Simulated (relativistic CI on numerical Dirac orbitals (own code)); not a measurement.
## Radial parameters of Bk46+

Calculated at this level of theory: Dirac-Coulomb-Breit CI, separate exchange-only KLI orbitals for each configuration, model QED, unscaled Slater integrals (own radial code, finite nucleus).

Slater integrals F^k, G^k are unscaled and averaged over j, outside the closed core [Ar] 3d10 4p6 4d10; ζ comes from projecting the Hamiltonian with its Breit term on Σ l·s of the shell.

- 4s2 4f5: F^2(4f,4f) = 375450, F^4(4f,4f) = 246080, F^6(4f,4f) = 180410, ζ(4f) = 44052 cm⁻¹; <r>(4f) = 0.2829, <r^2>(4f) = 0.09098 (bohr units).
- 4s2 4f4 5s: F^2(4f,4f) = 377890, F^4(4f,4f) = 247770, F^6(4f,4f) = 181680, ζ(4f) = 44715, G^3(4f,5s) = 49266 cm⁻¹; <r>(4f) = 0.2813, <r^2>(4f) = 0.08996, <r>(5s) = 0.5042, <r^2>(5s) = 0.2841 (bohr units).
- 4s2 4f4 5p: F^2(4f,4f) = 378070, F^4(4f,4f) = 247900, F^6(4f,4f) = 181780, ζ(4f) = 44782, F^2(4f,5p) = 152740, G^2(4f,5p) = 43020, G^4(4f,5p) = 41923, ζ(5p) = 727760 cm⁻¹; <r>(4f) = 0.2812, <r^2>(4f) = 0.08989, <r>(5p) = 0.5355, <r^2>(5p) = 0.3219 (bohr units).

Averages of the first 8 configurations, taken without configuration mixing, which lowers the lowest level and can move excited configurations by several eV; other configurations of the list can lie among them:

```
Configuration  Parity  States  Average energy above the lowest level (eV)
      4s2 4f5     odd    2002                                        65.4
   4s2 4f4 5s    even    2002                                       493.4
   4s2 4f4 5p     odd    6006                                       666.9
  4s2 4f3 5s2     odd     364                                       938.0
       4s 4f6    even    6006                                      1316.3
4s2 4f3 5s 5p    even    4368                                      1107.2
  4s2 4f3 5p2     odd    5460                                      1285.0
   4s2 4f4 6s    even    2002                                      1197.3
```

Time and hardware: the run behind this needed 1.3 s of wall time on one thread (processor not recorded).
